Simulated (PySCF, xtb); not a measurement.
C4H7FO, SMILES OC[C@H]1C[C@@H]1F. The values are those of a single conformer.

Harmonic wavenumbers (cm⁻¹) from GFN2-xTB (xtb) at its own minimum, in rising order: 59, 173, 261, 344, 363, 415, 507, 829, 871, 890, 960, 999, 1051, 1054, 1067, 1086, 1102, 1152, 1188, 1228, 1277, 1304, 1347, 1392, 1462, 1472, 2866, 2984, 3041, 3051, 3102, 3121, 3547.

Problem. What does PBE0-D3(BJ)/def2-SVP in PySCF give at its own minimum? (An estimate is asked for; the answer gives what the named calculation found.)

Solution. 77, 174, 261, 337, 364, 427, 530, 811, 870, 898, 981, 1009, 1040, 1092, 1106, 1113, 1153, 1211, 1240, 1249, 1336, 1374, 1405, 1432, 1484, 1520, 3009, 3101, 3156, 3163, 3176, 3260, 3883. Paired by order, the mean absolute difference is 53 cm⁻¹ and the zero-point energies are 65.1 and 67.5 kcal/mol.
